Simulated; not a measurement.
Molecular dynamics of H8OSSi3

Input file:

```yaml
crystal:
  periodic: [false, false, false]
  atoms:
    - { symbol: O, position_ang: [-2.302866, 0.359561, 1.991793] }
    - { symbol: Si, position_ang: [-0.87001, -0.539632, 1.432961] }
    - { symbol: Si, position_ang: [0.291179, 0.547142, -0.215509] }
    - { symbol: Si, position_ang: [1.996358, -0.485991, -1.318013] }
    - { symbol: S, position_ang: [-1.11868, 1.140304, -1.754993] }
    - { symbol: H, position_ang: [-2.853646, 0.310474, 1.139655] }
    - { symbol: H, position_ang: [-0.03224, -0.633838, 2.60211] }
    - { symbol: H, position_ang: [-1.266744, -1.935379, 1.042988] }
    - { symbol: H, position_ang: [0.835596, 1.834456, 0.316007] }
    - { symbol: H, position_ang: [2.937274, 0.457524, -1.811487] }
    - { symbol: H, position_ang: [2.684936, -1.436646, -0.467504] }
    - { symbol: H, position_ang: [1.596165, -1.227834, -2.472915] }
    - { symbol: H, position_ang: [-2.084683, 1.464227, -0.850969] }
basis:
  gaussian: { orbitals: STO-3G }
hamiltonian:
  xc: pbe
md:
  timestep: 1.0
  n_steps: 266
  ensemble: nvt_langevin
  temperature: 500.0
  initial_velocities: maxwell_boltzmann
  seed: 405025
  friction: 0.02
scf:
  lower_state_search: "off"
```

Run as:

```bash
$ dft run input.yaml --threads 1 --pin off --max-ram 2048MiB --backend cpu --events-out ev --progress --plain --runs-dir out
```

It goes on from the last frame of an earlier run, with new velocities.

Output, in part (one step line in 9, the closing report, with atoms numbered from 0):

```
md step     0: t =     0.00 fs  T =   461.5 K  F+E_penalty+E_count = -36203.15921416 eV  E_kin = 0.775560 eV  (14 SCF iters)
md step     9: t =     9.00 fs  T =   298.4 K  F+E_penalty+E_count = -36202.92808532 eV  E_kin = 0.501478 eV  (18 SCF iters)
md step    18: t =    18.00 fs  T =   291.2 K  F+E_penalty+E_count = -36202.76101719 eV  E_kin = 0.489351 eV  (17 SCF iters)
md step    27: t =    27.00 fs  T =   390.4 K  F+E_penalty+E_count = -36202.80510742 eV  E_kin = 0.656094 eV  (17 SCF iters)
md step    36: t =    36.00 fs  T =   501.3 K  F+E_penalty+E_count = -36203.00545718 eV  E_kin = 0.842370 eV  (17 SCF iters)
md step    45: t =    45.00 fs  T =   442.3 K  F+E_penalty+E_count = -36202.84708382 eV  E_kin = 0.743286 eV  (17 SCF iters)
md step    54: t =    54.00 fs  T =   543.1 K  F+E_penalty+E_count = -36202.63567867 eV  E_kin = 0.912653 eV  (17 SCF iters)
md step    63: t =    63.00 fs  T =   650.0 K  F+E_penalty+E_count = -36202.89518699 eV  E_kin = 1.092218 eV  (17 SCF iters)
md step    72: t =    72.00 fs  T =   520.8 K  F+E_penalty+E_count = -36202.72434631 eV  E_kin = 0.875176 eV  (18 SCF iters)
md step    81: t =    81.00 fs  T =   499.3 K  F+E_penalty+E_count = -36202.65136411 eV  E_kin = 0.839055 eV  (17 SCF iters)
md step    90: t =    90.00 fs  T =   573.8 K  F+E_penalty+E_count = -36202.71004322 eV  E_kin = 0.964140 eV  (17 SCF iters)
md step    99: t =    99.00 fs  T =   583.0 K  F+E_penalty+E_count = -36202.60781125 eV  E_kin = 0.979685 eV  (17 SCF iters)
md step   108: t =   108.00 fs  T =   520.8 K  F+E_penalty+E_count = -36202.79063772 eV  E_kin = 0.875208 eV  (17 SCF iters)
md step   117: t =   117.00 fs  T =   545.1 K  F+E_penalty+E_count = -36202.80766383 eV  E_kin = 0.915975 eV  (17 SCF iters)
md step   126: t =   126.00 fs  T =   502.2 K  F+E_penalty+E_count = -36202.77372209 eV  E_kin = 0.843831 eV  (17 SCF iters)
md step   135: t =   135.00 fs  T =   461.4 K  F+E_penalty+E_count = -36202.53756912 eV  E_kin = 0.775285 eV  (17 SCF iters)
md step   144: t =   144.00 fs  T =   474.3 K  F+E_penalty+E_count = -36202.58119930 eV  E_kin = 0.797011 eV  (18 SCF iters)
md step   153: t =   153.00 fs  T =   614.8 K  F+E_penalty+E_count = -36202.68339408 eV  E_kin = 1.033063 eV  (18 SCF iters)
md step   162: t =   162.00 fs  T =   372.9 K  F+E_penalty+E_count = -36202.10039247 eV  E_kin = 0.626642 eV  (18 SCF iters)
md step   171: t =   171.00 fs  T =   853.5 K  F+E_penalty+E_count = -36202.92114406 eV  E_kin = 1.434209 eV  (17 SCF iters)
md step   180: t =   180.00 fs  T =   423.3 K  F+E_penalty+E_count = -36202.26101648 eV  E_kin = 0.711244 eV  (18 SCF iters)
md step   189: t =   189.00 fs  T =   586.9 K  F+E_penalty+E_count = -36202.41687636 eV  E_kin = 0.986249 eV  (17 SCF iters)
md step   198: t =   198.00 fs  T =   679.3 K  F+E_penalty+E_count = -36202.63981111 eV  E_kin = 1.141544 eV  (18 SCF iters)
md step   207: t =   207.00 fs  T =   548.4 K  F+E_penalty+E_count = -36202.34469351 eV  E_kin = 0.921589 eV  (19 SCF iters)
md step   216: t =   216.00 fs  T =   809.6 K  F+E_penalty+E_count = -36202.51951559 eV  E_kin = 1.360416 eV  (18 SCF iters)
md step   225: t =   225.00 fs  T =   389.9 K  F+E_penalty+E_count = -36202.05421063 eV  E_kin = 0.655208 eV  (17 SCF iters)
md step   234: t =   234.00 fs  T =   618.3 K  F+E_penalty+E_count = -36202.64766509 eV  E_kin = 1.038896 eV  (19 SCF iters)
md step   243: t =   243.00 fs  T =   489.9 K  F+E_penalty+E_count = -36202.44684238 eV  E_kin = 0.823254 eV  (19 SCF iters)
md step   252: t =   252.00 fs  T =   560.0 K  F+E_penalty+E_count = -36202.65057238 eV  E_kin = 0.940996 eV  (18 SCF iters)
md step   261: t =   261.00 fs  T =   408.5 K  F+E_penalty+E_count = -36202.56238752 eV  E_kin = 0.686515 eV  (19 SCF iters)
md step   266: t =   266.00 fs  T =   527.7 K  F+E_penalty+E_count = -36202.69560541 eV  E_kin = 0.886709 eV  (19 SCF iters)
Total energy: -36202.69563220 eV, -1330.4245254150 hartree
Atom 0 at    -1.446804     0.624510     2.853082 Å, force    -0.604254     1.163798     0.665861 eV/Å
Atom 1 at    -1.040540    -0.197612     1.424498 Å, force     0.462296     0.538707    -1.655902 eV/Å
Atom 2 at     0.606077     0.828537     0.131469 Å, force     0.749397    -0.789621    -0.339972 eV/Å
Atom 3 at     2.198768    -0.697581    -0.870453 Å, force    -0.565706     0.509580     3.493667 eV/Å
Atom 4 at    -0.389194     1.790109    -1.582025 Å, force     0.480366     1.032531     0.808985 eV/Å
Atom 5 at    -1.805164     1.541413     2.512115 Å, force     0.105070    -0.272698     0.235124 eV/Å
Atom 6 at    -0.715299    -1.454804     1.983754 Å, force     0.444954    -1.177526     0.136220 eV/Å
Atom 7 at    -2.153731    -0.374345     0.481425 Å, force    -0.172849    -0.059334     0.230759 eV/Å
Atom 8 at     1.307109     1.768852     1.088898 Å, force    -0.370420    -0.403872    -0.987039 eV/Å
Atom 9 at     3.493941    -0.034277    -0.794405 Å, force     0.039659    -0.049943    -0.252889 eV/Å
Atom 10 at     2.353391    -1.934457     0.039678 Å, force    -0.314551     1.193126    -1.360185 eV/Å
Atom 11 at     1.873270    -0.966574    -2.224204 Å, force    -0.198530    -0.453749    -0.883100 eV/Å
Atom 12 at    -0.196671     3.143183    -1.215506 Å, force    -0.055432    -1.231001    -0.091528 eV/Å
Dipole moment:     0.039176     0.208170    -0.035099 e Å
```

The run went to its last step. The mean temperature of the second half is 11 % above the set value. A run of 0.27 ps of so small a system gives no equilibrium averages. Limits of this set-up: minimal basis.

The same pairs are bonded in the first frame and the last. Pairs count as bonded within 1.25 times the sum of covalent radii (0.12 Å more for H–H).

Last frame:

```xyz
13
Properties=species:S:1:pos:R:3
O -1.447 0.625 2.853
Si -1.040 -0.198 1.425
Si 0.606 0.829 0.132
Si 2.199 -0.698 -0.871
S -0.389 1.790 -1.582
H -1.805 1.541 2.512
H -0.715 -1.455 1.984
H -2.154 -0.374 0.481
H 1.307 1.769 1.089
H 3.494 -0.034 -0.794
H 2.353 -1.935 0.040
H 1.873 -0.967 -2.224
H -0.197 3.143 -1.216
```

Run time: 10 min on 1 thread of Arm Neoverse V1 (shared host), peak memory 0.088 GiB.
